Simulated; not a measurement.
Question: Species: Bk3+. Configuration: [Rn] 5f7 7p1 (not the ground configuration). All-electron calculation, scalar-relativistic Kohn-Sham, PBEsol, spin-polarised, spherical densities, finite nucleus; open shells are filled with parallel spins first (spin-orbit coupling, left out, can overturn this in heavy ions); Fermi nuclear charge, rms radius 5.82 fm (estimated from 0.836 A^(1/3) + 0.57 fm). Program: a radial shooting solver on a logarithmic mesh with Libxc functionals. Some entries of the table are withheld. Estimate them.

orbital,occ.,eigenvalue (hartree),<r^2> (bohr^2)
1s up,1,-4852.915,0.0002248
1s down,1,-4852.915,0.0002248
2s up,1,-927.4729,0.003334
2s down,1,-927.4713,0.003334
2p up,3,-756.1563,0.003069
2p down,3,-756.1547,0.003069
3s up,1,-239.1877,0.02137
3s down,1,-239.1531,0.02137
3p up,3,-192.2079,0.02341
3p down,3,-192.1715,0.02341
3d up,5,-154.6039,0.01959
3d down,5,-154.5749,0.01958
4s up,1,-63.81407,0.09747
4s down,1,-63.79067,0.09748
4p up,3,-48.49211,0.1154
4p down,3,-48.47172,0.1154
4d up,5,-34.18952,0.1251
4d down,5,-34.16685,0.1250
4f up,7,-19.45421,0.1203
4f down,7,-19.41985,0.1202
5s up,1,-15.60634,0.4043
5s down,1,-15.49721,0.4022
5p up,3,-10.74619,0.5179
5p down,3,-10.60754,0.5148
5d up,5,-5.92871,(1)
5d down,5,-5.76588,(2)
6s up,1,-3.34576,(3)
6s down,1,-3.19830,(4)
6p up,3,-2.12387,(5)
6p down,3,-2.01469,(6)
5f up,7,-1.51977,1.461
5f down,0,-1.35771,1.534
7p up,1,-0.72373,14.54

Answer: 
(1) 5d up <r^2> (bohr^2): 0.7012
(2) 5d down <r^2> (bohr^2): 0.6979
(3) 6s up <r^2> (bohr^2): 1.860
(4) 6s down <r^2> (bohr^2): 1.899
(5) 6p up <r^2> (bohr^2): 2.767
(6) 6p down <r^2> (bohr^2): 2.858

Run time: the calculation behind this took 0.36 s (wall time) on one thread (processor not recorded).
